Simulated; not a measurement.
`CBC(C)Cl` → `CC(C)BCl`  (isomerisation)

Computed with an electronic-structure code on PBE0-D4/def2-TZVP structures; ΔE is electronic, products minus reactants. CCSD(T)/CBS adds triple-zeta CCSD(T) − MP2 to the extrapolated MP2 energy (def2 sets, frozen cores). Functionals use def2-TZVPP. B3LYP here is the variant with VWN-RPA as its local correlation; programs differ in this. One conformer a species, not always the lowest. Close contacts that the SMILES don't draw, and that count in the energies: Cl···B 2.30 Å in `CBC(C)Cl`.

```json
{"level": "PBE-D4", "ΔE (kJ/mol)": "-88.4", "difference from CCSD(T)/CBS": "9.9"}
{"level": "r2SCAN-D4", "ΔE (kJ/mol)": "-92.7", "difference from CCSD(T)/CBS": "5.6"}
{"level": "PBE0-D4", "ΔE (kJ/mol)": "-94.2", "difference from CCSD(T)/CBS": "4.1"}
{"level": "B3LYP-D4", "ΔE (kJ/mol)": "-93.9", "difference from CCSD(T)/CBS": "4.4"}
{"level": "ωB97X-V", "ΔE (kJ/mol)": "-98.8", "difference from CCSD(T)/CBS": "-0.5"}
{"level": "ωB97M-V", "ΔE (kJ/mol)": "-96.1", "difference from CCSD(T)/CBS": "2.2"}
{"level": "r2SCAN", "ΔE (kJ/mol)": "-92.8", "difference from CCSD(T)/CBS": "5.5"}
{"level": "PBE0", "ΔE (kJ/mol)": "-94.7", "difference from CCSD(T)/CBS": "3.6"}
{"level": "B3LYP", "ΔE (kJ/mol)": "-95.1", "difference from CCSD(T)/CBS": "3.2"}
{"level": "HF/def2-TZVPP", "ΔE (kJ/mol)": "-109.4", "difference from CCSD(T)/CBS": "-11.1"}
{"level": "SCS-MP2/def2-TZVPP", "ΔE (kJ/mol)": "-102.1", "difference from CCSD(T)/CBS": "-3.8"}
{"level": "CCSD(T)/def2-TZVPP", "ΔE (kJ/mol)": "-99.9", "difference from CCSD(T)/CBS": "-1.6"}
{"level": "MP2/def2-QZVPP", "ΔE (kJ/mol)": "-100.8", "difference from CCSD(T)/CBS": "-2.5"}
{"level": "HF/CBS(def2)", "ΔE (kJ/mol)": "-109.2", "difference from CCSD(T)/CBS": "-10.9"}
{"level": "MP2/CBS(def2)", "ΔE (kJ/mol)": "-100.2", "difference from CCSD(T)/CBS": "-1.9"}
{"level": "CCSD/CBS(def2)", "ΔE (kJ/mol)": "-101.1", "difference from CCSD(T)/CBS": "-2.8"}
{"level": "CCSD(T)/CBS", "ΔE (kJ/mol)": "-98.3", "difference from CCSD(T)/CBS": "0"}
```

Largest T1 diagnostic among the species: 0.010.

From PBE to PBE0 (25 % exact exchange), in def2-TZVPP and without D4, ΔE moves by −5.6 kJ/mol. In def2-TZVPP, CCSD(T) changes the Hartree–Fock value by +9.5 kJ/mol (the triples alone add +2.8 kJ/mol) and MP2 changes it by +7.6 kJ/mol.

CCSD(T)/CBS has its own doubt, a few kJ/mol and more with outer-core shells, so smaller differences from it don't rank the levels.

Wall times of runs on species here (13 atoms): PBE-D4/def2-TZVPP single point (2 runs), 3 to 4.8 s each; r2SCAN-D4/def2-TZVPP single point (2 runs), 5.5 to 9 s each; B97M-V/def2-TZVPP single point, 11 s; wB97M-V/def2-TZVPP single point (2 runs), 13 to 22 s each; PBE0-D4/def2-TZVP relaxation (2 runs), 46 to 49 s each; CCSD(T)/def2-TZVPP single point (2 runs), 3.3 to 5.8 min each. They ran on 4 threads of Arm Neoverse N1 or Arm Neoverse V1. The hosts were shared, and the program was a development build.
